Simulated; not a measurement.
Cost and result for the atomization energy of C2H5ClGe, SMILES `C=[C](Cl)[GeH3]` (9 atoms, 8 bonds).

```xyz
9

C     0.690   -1.371    0.440
C    -0.320   -0.521    0.325
Cl   -1.890   -0.939    0.940
Ge   -0.205    1.237   -0.510
H     1.667   -1.103    0.053
H     0.582   -2.341    0.913
H    -1.175    1.292   -1.698
H    -0.592    2.307    0.519
H     1.242    1.439   -0.984
```

The species carries charge 0 and has multiplicity 1. Correlated methods include outer-core shells of Ge, which these sets cover unevenly. Scalar relativity is left out up to krypton. Geometry: relaxed with PBE0-D4/def2-TZVP. Program: an electronic-structure code. All runs use 4 threads of an Intel Xeon on a shared host. Times are those of one run each, without the atoms' runs, and a repeat can differ threefold. Electronic energies, without spin–orbit coupling; frozen cores. CCSD(T)/CBS adds CCSD(T) − MP2 in def2-TZVPP to the MP2 limit, and its time is that of the two runs behind it. T1 = 0.012. With those shells the extrapolation isn't a true limit. B3LYP takes the VWN-RPA correlation (the form of Gaussian; ORCA's B3LYP/G). HSE06 is the plane-wave form, built on full-range PBE exchange.

CCSD(T)/CBS is a level of theory with its own doubt, some kJ/mol a heavy atom from the limit and from the frozen cores, so smaller differences don't rank the functionals.

```json
{"level": "revPBE-D4/def2-TZVPP", "functions": "222", "wall time": "1.6 s", "atomization (kJ/mol)": "3009.9", "difference from CCSD(T)/CBS": "-23.4", "per bond": "-2.9"}
{"level": "BHLYP-D4/def2-TZVPP", "functions": "222", "wall time": "2.5 s", "atomization (kJ/mol)": "2938.2", "difference from CCSD(T)/CBS": "-95.1", "per bond": "-11.9"}
{"level": "HSE06-D4/def2-TZVPP", "functions": "222", "wall time": "2.8 s", "atomization (kJ/mol)": "3036.0", "difference from CCSD(T)/CBS": "2.7", "per bond": "0.3"}
{"level": "CAM-B3LYP-D4/def2-TZVPP", "functions": "222", "wall time": "2.8 s", "atomization (kJ/mol)": "3024.1", "difference from CCSD(T)/CBS": "-9.2", "per bond": "-1.1"}
{"level": "r2SCAN-D4/def2-TZVPP (with forces)", "functions": "222", "wall time": "3.3 s", "atomization (kJ/mol)": "3040.5", "difference from CCSD(T)/CBS": "7.2", "per bond": "0.9"}
{"level": "B3LYP-D4/def2-TZVPP (with forces)", "functions": "222", "wall time": "3.4 s", "atomization (kJ/mol)": "3014.8", "difference from CCSD(T)/CBS": "-18.5", "per bond": "-2.3"}
{"level": "CCSD(T)/def2-SVP", "functions": "103", "wall time": "3.7 s", "atomization (kJ/mol)": "2870.6", "difference from CCSD(T)/CBS": "-162.7", "per bond": "-20.3"}
{"level": "B2PLYP/def2-TZVPP", "functions": "222", "wall time": "4.2 s", "atomization (kJ/mol)": "2987.8", "difference from CCSD(T)/CBS": "-45.5", "per bond": "-5.7"}
{"level": "B97M-V/def2-TZVPP", "functions": "222", "wall time": "5.5 s", "atomization (kJ/mol)": "3055.9", "difference from CCSD(T)/CBS": "22.6", "per bond": "2.8"}
{"level": "ωB97M-V/def2-TZVPP (with forces)", "functions": "222", "wall time": "7.5 s", "atomization (kJ/mol)": "3023.8", "difference from CCSD(T)/CBS": "-9.5", "per bond": "-1.2"}
{"level": "MP2/def2-QZVPP", "functions": "423", "wall time": "14 s", "atomization (kJ/mol)": "3036.8", "difference from CCSD(T)/CBS": "3.5", "per bond": "0.4"}
{"level": "CCSD(T)/def2-TZVPP", "functions": "222", "wall time": "56 s", "atomization (kJ/mol)": "2966.9", "difference from CCSD(T)/CBS": "-66.4", "per bond": "-8.3"}
{"level": "CCSD(T)/CBS(def2)", "functions": "–", "wall time": "70 s", "atomization (kJ/mol)": "3033.3", "difference from CCSD(T)/CBS": "0.0", "per bond": "0.0"}
```

At CCSD(T), def2-SVP lies −162.7 kJ/mol from the extrapolated value and def2-TZVPP −66.4 kJ/mol: correlation converges slowly with the basis, and small sets miss more of it in the bonded molecule than in its fragments. From r2SCAN to r2SCAN0 (25 % exact exchange), in def2-TZVPP and without D4, the atomization energy moves by −44.5 kJ/mol: exact exchange takes away binding that semilocal exchange gives to molecules. In def2-TZVPP, CCSD(T) changes the Hartree–Fock value by +766.4 kJ/mol (the triples alone add +51.1 kJ/mol) and MP2 changes it by +797.8 kJ/mol; breaking electron pairs costs correlation energy, which Hartree–Fock lacks.

For some Ge, Se and Sn compounds the MP2-based and the directly extrapolated limit differ by 10 to 25 kJ/mol.
